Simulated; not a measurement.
Results of a calculation; reference values are marked as such.
Ra IV, configuration [Hg] 6p5 (the NIST ground configuration). Code: a radial shooting solver on a logarithmic mesh with Libxc functionals. Model: Dirac Kohn-Sham, PBE, spin-unpolarised, spherical densities, point nucleus; open shells are shared between the two j in proportion to 2j + 1.

Unscreened Slater integrals over Kohn-Sham orbitals (hartree). Large and small components are both included. Empty in this configuration: 6d3/2.

integral            value
F0(6p3/2,6p3/2)   0.43739
F2(6p3/2,6p3/2)   0.24084
F0(6p3/2,6p1/2)   0.45924
G2(6p3/2,6p1/2)   0.24206
F0(6p3/2,6s1/2)   0.47965
G1(6p3/2,6s1/2)   0.28959
F0(6p3/2,5d5/2)   0.53265
F2(6p3/2,5d5/2)   0.17630
G1(6p3/2,5d5/2)  0.054512
G3(6p3/2,5d5/2)  0.051424
F0(6p3/2,6d3/2)   0.36336
F2(6p3/2,6d3/2)   0.18184
G1(6p3/2,6d3/2)   0.20589
G3(6p3/2,6d3/2)   0.13013
F0(6p1/2,6p1/2)   0.48654
F0(6p1/2,6s1/2)   0.51271
G1(6p1/2,6s1/2)   0.35102
F0(6p1/2,5d5/2)   0.58339
G3(6p1/2,5d5/2)  0.076600
F0(6p1/2,6d3/2)   0.37353
G1(6p1/2,6d3/2)   0.16899
F0(6s1/2,6s1/2)   0.54525
F0(6s1/2,5d5/2)   0.63931
G2(6s1/2,5d5/2)   0.12267
F0(6s1/2,6d3/2)   0.38260
G2(6s1/2,6d3/2)   0.10012
F0(5d5/2,5d5/2)   0.89310
F2(5d5/2,5d5/2)   0.47306
F4(5d5/2,5d5/2)   0.32065
F0(5d5/2,6d3/2)   0.40684
F2(5d5/2,6d3/2)  0.096142
G2(5d5/2,6d3/2)  0.023562
G4(5d5/2,6d3/2)  0.020212
F0(6d3/2,6d3/2)   0.32170
F2(6d3/2,6d3/2)   0.17493

Run time: the run behind this took 0.25 s on one thread (processor not recorded).
